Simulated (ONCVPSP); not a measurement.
**Cutoff test, francium, ONCV**

```
Element                 : Fr (Z = 87)
Generator               : ONCVPSP 4.0.1
Type                    : optimised norm-conserving Vanderbilt (ONCV)
Functional              : PBE
Relativity              : non-relativistic
Frozen core             : [Xe] 4f14 5d10
Valence charge          : 9
Reference configuration : 6s2 6p6 7p1
Partial waves           : 6s: rc 3.15 bohr, ncon 4, nbas 8, qcut 4.9 1/bohr, 2 projectors, debl 2.8 Ha; 6p+7p: rc 3.75 bohr, ncon 5, nbas 9, qcut 4.1 1/bohr, 2 projectors; d scattering state at 0.2 Ha: rc 3.40 bohr, ncon 4, nbas 7, qcut 2.7 1/bohr, 1 projector
Local potential         : polynomial inside 2.90 bohr (lpopt 5, dvloc0 0 Ha)
Core correction         : Teter function, fcfact 3.25, rcfact 1.6
```

In the d channel the program set the typed energies aside and used 0.050 Ha.

Task: For each optimised wave give the share of its norm inside rc, the residual kinetic energy above qcut (Ha) and the cutoffs (Ha) for errors of 10, 1, 0.1 and 0.01 mHa per electron.

Result:

```json
{"wave": "6s", "norm inside rc": "0.948", "residual KE": "1.1e-08", "10 mHa": "4.6", "1 mHa": "6.4", "0.1 mHa": "7.9", "0.01 mHa": "8.9"}
{"wave": "s projector 2", "norm inside rc": "0.179", "residual KE": "1.9e-06", "10 mHa": "6.8", "1 mHa": "8.9", "0.1 mHa": "10.5", "0.01 mHa": "11.5"}
{"wave": "6p", "norm inside rc": "0.950", "residual KE": "2.7e-07", "10 mHa": "2.1", "1 mHa": "2.9", "0.1 mHa": "5.2", "0.01 mHa": "6.6"}
{"wave": "7p", "norm inside rc": "0.032", "residual KE": "4.2e-07", "10 mHa": "1.2", "1 mHa": "2.1", "0.1 mHa": "3.1", "0.01 mHa": "6.5"}
{"wave": "d projector 1", "norm inside rc": "0.146", "residual KE": "5.6e-05", "10 mHa": "1.7", "1 mHa": "2.6", "0.1 mHa": "3.6", "0.01 mHa": "5.4"}
```

The occupied waves need 6.4 Ha and 7.9 Ha for 1 and 0.1 mHa.

The ONCVPSP run behind this took 6.3 s of wall time on one thread (processor not recorded).
